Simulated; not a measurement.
`NBNC=O` + `PS` → `NBPS` + `NC=O`  (ligand exchange at a B–N bond)

Isolated molecules relaxed with PBE0-D4/def2-TZVP; ΔE leaves out vibrations. CCSD(T)/CBS adds triple-zeta CCSD(T) − MP2 to the extrapolated MP2 energy (def2 sets, frozen cores). This one scheme is used for every species. DFT in def2-TZVPP. B3LYP here is the variant with VWN-RPA as its local correlation; programs differ in this. Each species was taken in one conformer, which may not be the lowest.

`NBNC=O`:

```xyz
10

N     1.874    0.180    0.007
B     0.527    0.547    0.034
N    -0.500   -0.465   -0.028
C    -1.856   -0.247   -0.011
O    -2.396    0.823    0.060
H     2.214   -0.764   -0.054
H     2.605    0.867    0.048
H     0.216    1.692    0.107
H    -0.251   -1.441   -0.092
H    -2.433   -1.192   -0.071
```

`PS`:

```xyz
5

P    -0.677   -0.338    0.266
S     1.032    0.794   -0.262
H    -0.013   -1.565    0.525
H    -1.050   -0.729   -1.046
H     0.707    1.838    0.516
```

`NBPS`:

```xyz
9

N     0.266   -1.185    1.238
B     0.484   -0.658   -0.022
P     0.358    1.275   -0.232
S    -1.394    1.182   -1.441
H     0.082   -0.617    2.049
H     0.248   -2.175    1.422
H     0.704   -1.398   -0.936
H     1.297    1.417   -1.287
H    -2.045    2.158   -0.790
```

`NC=O`:

Cartesian coordinates in Å:
```
N 0.145 0.676 -0.031
C -0.143 -0.643 0.032
O -1.139 -1.110 0.525
H -0.504 1.341 0.355
H 0.993 1.004 -0.455
H 0.648 -1.268 -0.426
```

```csv
level,ΔE (kJ/mol)
LDA (SPW92),69.6
PBE-D4,63.6
PBE0-D4,67.8
PBE-QIDH,73.0
PBE,65.6
B3LYP,78.1
BHLYP,83.7
HF/def2-SVP,94.1
```

**Question.** What does CCSD(T)/CBS give? (An estimate is asked.)

**Answer.** The calculation gave: +73.8 kJ/mol. The listed levels differ from it by -4.2, -10.2, -6.0, -0.8, -8.2, 4.3, 9.9, 20.3 kJ/mol.

Largest T1 diagnostic among the species: 0.016.

From BLYP to BHLYP (50 % exact exchange), in def2-TZVPP and without D4, ΔE moves by +8.5 kJ/mol. Leaving LDA and LC-ωPBE aside and taking each functional with its dispersion term where it has one, the values, not all of them listed here, spread over 17.2 kJ/mol, from revPBE-D4 to BHLYP-D4. LDA lies +4.0 kJ/mol from PBE without D4.

CCSD(T)/CBS has its own doubt, a few kJ/mol and more with outer-core shells, so smaller differences from it don't rank the levels.

Wall-clock times of runs on species here (5 to 10 atoms): revPBE-D4/def2-TZVPP single point (4 runs), 0.3 to 4.4 s each; PBE-D4/def2-TZVPP single point (4 runs), 0.35 to 5.5 s each; LC-wPBE/def2-TZVPP single point (4 runs), 0.45 to 5.5 s each; BHLYP-D4/def2-TZVPP single point (4 runs), 0.4 to 6 s each; PBE0-D4/def2-TZVP relaxation (4 runs), 1.9 to 46 s each; PBE0-D4/def2-TZVP vibrational analysis (4 runs), 7 s to 4.6 min each. They ran on 2 to 4 threads of various AMD EPYC and Arm Neoverse processors. The hosts were shared, so the times are rough. The program was a development build.
